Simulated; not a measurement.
`[CH3][Zn][O]C=N` + H₂Te → `[CH3][Zn][TeH]` + `N=CO`  (ligand exchange at a Zn–O bond)

Gas-phase electronic energies from the program, PBE0-D4/def2-TZVP geometries. CCSD(T)/CBS is the MP2 limit (def2-TZVPP, def2-QZVPP) plus CCSD(T) − MP2 in def2-TZVPP, frozen cores. This one scheme is used for every species. Functionals use def2-TZVPP. Elements past krypton have def2 core potentials. For Te outer-core shells are correlated without core-valence functions, which leaves a few kJ/mol of doubt a bond. Scalar relativity is left out up to krypton. One conformer a species, not always the lowest.

```
        level  ΔE (eV)
       B97M-V    -0.67
         PBE0    -0.90
CCSD/def2-SVP    -0.74
HF/def2-QZVPP    -0.87
```

(1) What does CCSD(T)/CBS give? (Estimate.)

Largest T1 diagnostic among the species: 0.016.

Results:

(1) The calculation gave: -0.83 eV. The listed levels differ from it by 0.16, -0.07, 0.09, -0.04 eV.

From BLYP to BHLYP (50 % exact exchange), in def2-TZVPP and without D4, ΔE moves by −0.12 eV. Leaving LDA and LC-ωPBE aside and taking each functional with its dispersion term where it has one, the values, not all of them listed here, spread over 0.22 eV, from HSE06-D4 to B97M-V.

Wall times of runs on species here (3 to 6 atoms): HSE06-D4/def2-TZVPP single point, 0.35 s; CCSD(T)/def2-QZVPP single point (2 runs), 3 s to 9.2 min each. They ran on 2 threads of Arm Neoverse V2 (where recorded). Some hosts were shared, so the times are rough. The program was a development build.
